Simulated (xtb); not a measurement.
xtb input:

```bash
xtb mol.xyz --gfn 1 --opt tight --chrg 0 --uhf 0
```
mol.xyz:
```
3

Hf     0.00000000     0.00000000     0.00000000
I      0.00000000     0.00000000     2.69674236
I     -0.00000000    -0.00000000    -2.69674236
```

### Question
Predict the final energy.

### Answer
-9.00673 Eh (GFN1-xTB), for linear singlet HfI2 (Hf–I 2.734 Å). The linear start stays linear by symmetry, and this run computes no frequencies, so the structure need not be a minimum. The singlet is set by the input and, with a HOMO–LUMO gap of only 0.31 eV, need not be the ground state.
